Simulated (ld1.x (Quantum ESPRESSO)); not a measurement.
LDA (PZ) RRKJ dataset for Am, fully relativistic all-electron reference.

ld1.x (Quantum ESPRESSO) 7.5 was run on this input:

```
&input
   title='Am', zed=95., rel=2, dft='PZ', iswitch=3,
   config='[Rn] 5f6 6d1 7s2 7p0', rel_dist='average',
   nld=7, rlderiv=4.10, eminld=-2.0, emaxld=5.0, deld=0.02
 /
 &inputp
   pseudotype=2, tm=.false., rho0=0.001, lloc=2,
   nlcc=.true., rcore=0.95,
   file_pseudopw='Am.UPF', file_wfcaegen='ae.wfc', file_wfcncgen='nc.wfc', file_beta='beta', file_chi='chi'
 /
4
7S  1  0   2.00   0.00  2.45  2.45  0.0
7P  2  1   0.00   0.00  3.80  3.80  0.0
5F  4  3   6.00   0.00  1.35  1.35  0.0
6D  3  2   1.00   0.00  3.25  3.25  0.0
 &test
   configts(1)='5f6 6d1 7s2 7p0'
 /
```

Command:

```bash
ld1.x < Am.in > Am.out
```

The program printed (shortened: banner, matrices, multipoles, cross overlaps and the repeated all-electron block are left out):

```
[... start of the log left out ...]
     --------------------- Generating NC pseudopotential ---------------------

      Generating local pot.: lloc=2, j= 1.50, matching radius rcloc =   3.2500

      Generating local pot.: lloc=2, j= 2.50, matching radius rcloc =   3.2500

      Computing core charge for nlcc:

       r > 0.96 : true rho core
       r < 0.96 : rho core = a sin(br)/r    a=  33.88  b=   2.61

      Integrated core pseudo-charge :  24.02

     Fully relativistic calculation: |psi|^2

     Wfc 7S LC norm =  0.99996018 SC norm =  0.00003881 missing  0.00000101

     Wfc 7P LC norm =  0.99997915 SC norm =  0.00002075 missing  0.00000010

     Wfc 7P LC norm =  0.99998549 SC norm =  0.00001272 missing  0.00000180

     Wfc 5F LC norm =  0.99961009 SC norm =  0.00038991 missing  0.00000000

     Wfc 5F LC norm =  0.99963004 SC norm =  0.00036991 missing  0.00000004
     Message from routine compute phi:
     negative determinant

      ld=   0.729628 f2ae -0.573997 faenor  0.114730
           0        1294        1293   99.099372407981818

 %%%%%%%%%%%%%%%%%%%%%%%%%%%%%%%%%%%%%%%%%%%%%%%%%%%%%%%%%%%%%%%%%%%%%%%%%%%%%%
     Error in routine compute_chi (1):
     n is too large
 %%%%%%%%%%%%%%%%%%%%%%%%%%%%%%%%%%%%%%%%%%%%%%%%%%%%%%%%%%%%%%%%%%%%%%%%%%%%%%

     stopping ...
```

The run stopped because the Bessel-function wave could not be built (negative determinant in compute_phi), and the routine for χ then failed on it.

The run took about 0.32 s on one core of a shared server CPU.
